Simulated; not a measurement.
The gradient vanishes at this geometry of C2H8F2Si2.

```xyz
14

F      0.7538    -1.6543     0.6980
C      0.7889    -0.6969    -0.2910
C     -0.6051    -0.4859    -0.8191
Si    -1.9145     0.0937     0.4124
Si     1.7582     0.8283     0.3846
F      1.5578    -1.2425    -1.2988
H     -0.9381    -1.4386    -1.2483
H     -0.5617     0.2359    -1.6403
H     -1.5724     1.4403     0.9416
H     -2.0511    -0.8559     1.5432
H     -3.2054     0.1833    -0.3176
H      1.1258     1.2935     1.6430
H      3.1531     0.3949     0.6296
H      1.7108     1.9042    -0.6374
```
Charge 0, spin multiplicity 1.

### Question
A frequency calculation with PBE0/def2-TZVP, restricted follows. What does it show?

### Answer
Minimum. Modes (cm⁻¹): 48, 100, 141, 166, 210, 226 (the lowest ones). Another start of this set ends 106.9 kcal/mol lower at this level (C[Si](C)(F)[SiH2]F; Cs).
